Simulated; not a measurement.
One composition, many first guesses: SbF5, drawn as [F][Sb]([F])([F])([F])[F]. Multiplicity 1 throughout.

Atoms are numbered as in this geometry, which each start damages in one way:

```xyz
6

Sb    -0.0006     0.0006     0.0026
F      1.2717    -0.7726     1.1694
F     -1.2782     0.7800    -1.1565
F      0.2571     1.6885     0.8471
F      1.0718    -0.4779    -1.4951
F     -1.3219    -1.2186     0.6326
```
Charge 0, spin multiplicity 1.

The numbers are results of B3LYP (VWN5)/def2-TZVP with def2 ECPs, restricted, not measurements.

```tsv
	start	first stationary point	final structure	point group	ΔE (kcal/mol)
A	all coordinates scaled by 1.25	minimum	same bonds	D3h	0.0
B	positions of Sb1 and F2 exchanged	very flat minimum	complex of F3Sb + F2 (closest contact F···F 2.7 Å), FF.[F][Sb]([F])[F]	Cs	91.1
C	all coordinates scaled by 0.88	minimum	same bonds	D3h	0.0
D	positions of Sb1 and F6 exchanged	very flat minimum	complex of F3Sb + F2 (closest contact F···F 2.7 Å), FF.[F][Sb]([F])[F]	Cs	91.1
E	bond Sb1-F2 stretched by 1.4 A	minimum	same bonds	D3h	0.0
```

ΔE is the electronic energy of the final structure above the lowest one found. Bonds are judged by distance (1.2 times the sum of covalent radii, 1.32 for bridging hydrogen, 1.5 where pieces are held stiffly; atoms across a flat four-ring of two O, N, S or halogen bridges, and doubly bridged s-block atoms, are not joined). These are local relaxations, not a global search.
B, D: Distances between the pieces and their soft modes are only loosely converged.
